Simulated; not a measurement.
Hs VII, 102 electrons, occupied as [Xe] 4f14 5d10 5f14 6s1 6p6 6d3 (not the ground configuration). Calculated with a radial shooting solver on a logarithmic mesh with Libxc functionals: non-relativistic Kohn-Sham, PBE, spin-polarised, spherical densities, point nucleus; open shells are filled with parallel spins first (spin-orbit coupling, left out, can overturn this in heavy ions); relativity is left out, which matters for an element this heavy.

Radial electron density D(r) = 4 pi r^2 rho(r):

```
   r/bohr * D(r) (the largest magnitude, 209, reaches the edge; | marks zero)
 0.000973 | *
 0.001133 |  *
 0.001308 |   *
 0.001523 |    *
 0.001759 |     *
 0.002048 |       *
 0.002365 |         *
 0.002753 |            *
 0.003179 |              *
 0.003672 |                 *
 0.004274 |                     *
 0.004936 |                         *
 0.005747 |                            *
 0.006637 |                               *
 0.007726 |                                  *
 0.008923 |                                    *
  0.01039 |                                    *
    0.012 |                                    *
  0.01397 |                                   *
  0.01613 |                                  *
  0.01878 |                                  *
  0.02169 |                                    *
  0.02504 |                                       *
  0.02916 |                                            *
  0.03367 |                                                 *
   0.0392 |                                                     *
  0.04527 |                                                     *
   0.0527 |                                                   *
  0.06086 |                                                *
  0.07085 |                                               *
  0.08183 |                                                 *
  0.09526 |                                                     *
     0.11 |                                                      *
   0.1271 |                                                  *
   0.1479 |                                            *
   0.1708 |                                       *
   0.1989 |                                        *
   0.2297 |                                          *
   0.2674 |                                        *
   0.3088 |                               *
   0.3595 |                     *
   0.4151 |                *
   0.4833 |                *
   0.5582 |                  *
   0.6498 |                *
   0.7504 |            *
   0.8667 |        *
    1.009 |     *
    1.165 |    *
    1.356 |  *
    1.567 | *
    1.824 |*
    2.106 |*
    2.452 *
    2.832 *
    3.297 *
    3.807 *
    4.432 *
```

D(r) has 5 maxima, at r = 0.0106, 0.0431, 0.107, 0.237, 0.563 bohr, and minima at 0.0175, 0.0692, 0.179, 0.436 bohr, inside which lie 1.88, 11.36, 31.61, 61.84 electrons.

Cost: the calculation behind this took 0.22 s of wall time on one thread (processor not recorded).
